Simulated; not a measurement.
Input (MP2/LANL2DZ): The .json file is the Basis Set Exchange's LANL2DZ.

Input:
```yaml
crystal:
  periodic: [false, false, false]
  atoms:
    - {symbol: Li, position_ang: [-0.00000000, -0.00000000, -1.71438700]}
    - {symbol: Cl, position_ang: [0.00000000, 0.00000000, 0.30253900]}
basis:
  gaussian:
    orbitals: LANL2DZ.json
magnetization: {spin_polarized: false}
correlation: {method: mp2, electrons: outside_noble_gas}
```

Output:

```
Functional definition: HF
integrals: 0.00 GiB planned
244 factors; integrals over basis functions are off by at most 1.1e-4 eV
mean field: 0.04 GiB planned
mean field evaluation 1: about -604.3569 eV, gradient 1.4e1 eV
mean field evaluation 2: about -604.3713 eV, gradient 1.4e1 eV
mean field evaluation 4: about -605.1535 eV, gradient 4.2e-1 eV
mean field evaluation 8: about -605.1542 eV, gradient 4.3e-4 eV
mean field -605.15417325 eV, -22.2390056788 hartree, gradient 3.2e-6 eV, S^2 0.000000; 0 other end points of the search recorded, 0 dependent functions left out
1 core orbitals not correlated
reference -605.15417325 eV, -22.2390056788 hartree; 4, 4 occupied and 12, 12 virtual orbitals, 244 factors
second order -0.98511311 eV of doubles, -0.00000000 eV of singles
Total energy: -606.13928636 eV, -22.2752079177 hartree
```

The geometry given is a B3LYP-D3(BJ)/def2-TZVP minimum.
